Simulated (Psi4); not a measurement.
C2H6Al2F4, singlet, geometry from GFN2-xTB (such geometries of metal compounds can be far from the true shape). Base run: B3LYP/STO-3G (Psi4 1.11).

Geometry (Å):
```xyz
14

Al     1.2554    -0.0452     0.0184
Al    -1.2554     0.0452     0.0143
C     -0.0838     1.7585    -0.1908
H      0.8823     2.0369     0.2789
H     -0.8018     2.4632     0.2546
H     -0.0009     2.0317    -1.2498
F      1.9580     0.0493     1.5031
F      2.1930     0.1765    -1.3140
C      0.0845    -1.7587    -0.1893
H     -0.8832    -2.0367     0.2774
H      0.8010    -2.4630     0.2588
H      0.0049    -2.0325    -1.2485
F     -1.9629    -0.0483     1.4968
F     -2.1887    -0.1773    -1.3210
```
All else is at Psi4's defaults (density fitting).
Base energy -951.61813 Eh.

The base run was repeated with changes; each row names its change, and settings that it needs were set with it.

```csv
change,ΔE vs base (mEh),SCF cycles,grid points,basis functions
base,0.000,8,293930,54
dft_spherical_points = 974,0.177,8,944206,54
scf_type = disk_df,0.000,8,293930,54
dft_radial_points = 99,-0.004,8,386057,54
guess = core,0.000,13,293930,54
df_basis_scf = cc-pvtz-jkfit,2.438,8,293930,54
dft_spherical_points = 590,0.177,8,572508,54
scf_type = direct,3.128,11,293930,54
scf_initial_accelerator = ediis,0.000,8,293930,54
scf_type = dfdirj+link,-0.527,8,293930,54
dft_radial_scheme = multiexp,-0.004,8,312890,54
dft_spherical_points = 434,0.122,8,421308,54
damping_percentage = 50,0.003,36,293930,54
```
